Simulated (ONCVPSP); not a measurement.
# Building the ONCV potential for osmium (Os) (LDA (Perdew-Wang 92), non-relativistic).

ONCVPSP 4.0.1 was run on this input:

```
# ATOM AND REFERENCE CONFIGURATION
# atsym  z   nc   nv     iexc    psfile
  Os 76.00   10    3  -001012      upf
#
#   n    l    f
    1    0    2.00
    2    0    2.00
    2    1    6.00
    3    0    2.00
    3    1    6.00
    3    2   10.00
    4    0    2.00
    4    1    6.00
    4    2   10.00
    4    3   14.00
    5    0    2.00
    5    1    6.00
    5    2    6.00
#
# PSEUDOPOTENTIAL AND OPTIMIZATION
# lmax
    2
#
#   l,   rc,      ep,       ncon, nbas, qcut
    0    1.15    0.00    4    7    6.10
    1    2.05    0.00    4    7    7.90
    2    2.35    0.00    5    9    7.40
#
# LOCAL POTENTIAL
# lloc, lpopt,  rc(5),   dvloc0
    4    5    1.10    4.00
#
# VANDERBILT-KLEINMAN-BYLANDER PROJECTORs
# l, nproj, debl
    0    2    0.70
    1    2    2.40
    2    3    1.90
#
# MODEL CORE CHARGE
# icmod, fcfact, rcfact
    3    2.50    1.60
#
# LOG DERIVATIVE ANALYSIS
# epsh1, epsh2, depsh
   -5.00    5.00    0.04
#
# OUTPUT GRID
# rlmax, drl
    6.00    0.01
#
# TEST CONFIGURATIONS
# ncnf
    4
# nvcnf
#   n    l    f
    4
    5    0    2.00
    5    1    6.00
    5    2    6.00
    6    0    2.00
#
    4
    5    0    2.00
    5    1    6.00
    5    2    6.00
    6    0    1.00
#
    3
    5    0    2.00
    5    1    6.00
    5    2    5.00
#
    4
    5    0    2.00
    5    1    5.00
    5    2    6.00
    6    0    2.00
#
```

Command:

```bash
oncvpspnr.x < Os.dat > Os.out
```

The program printed (shortened: citation, most of the input echo, consistency checks and plot data are left out):

```
ONCVPSP  (Optimized Norm-Conservinng Vanderbilt PSeudopotential)
scalar-relativistic version 4.0.1

#   n    l    f        energy (Ha)
    1    0    2.00    -2.4758341E+03
    2    0    2.00    -4.1011682E+02
    2    1    6.00    -3.9374904E+02
    3    0    2.00    -9.5096422E+01
    3    1    6.00    -8.7432225E+01
    3    2   10.00    -7.3092099E+01
    4    0    2.00    -1.9957735E+01
    4    1    6.00    -1.6714862E+01
    4    2   10.00    -1.0771144E+01
    4    3   14.00    -2.9161209E+00
    5    0    2.00    -3.3332462E+00
    5    1    6.00    -2.3523017E+00
    5    2    6.00    -8.7827204E-01

Reference configufation results
  iterations    26
  all-electron total energy (Ha)   -1.62853960D+04

Begin loop to  construct optimized pseudo wave functions
and semi-local pseudopoentials for all angular momenta

WARNING wellstate: negative energy specified for n= 6 l=  0
WARNING scattering state with energy  0.25000000
WARNING will be used for the first projector

   Wellstate for l =  0  n =  7
     eigenvalue =   0.2500
     asymptotic potential =   0.7500
     half-point radius =  3.8512

Calculating optimized projector #   1

 for l=   0

    Fraction of norm inside rc  0.582179
    Optimizing pswf for qcut=   6.12 a_B^-1,  ecut=  18.71 Ha
    Residual kinetic energy error=  2.01D-02 Ha
 ERROR pspot:  first pseudo wave function has node,          program will stop
 ERROR pspot: try changing psp parameters for this l
```

oncvpspnr.x prints “scalar-relativistic version” in its banner although the run is non-relativistic.

The run stopped because the optimised pseudo-wave of the first projector has a node, so the radial equation cannot be inverted for a potential.

The run took about 0.23 s on one core of a shared server CPU.
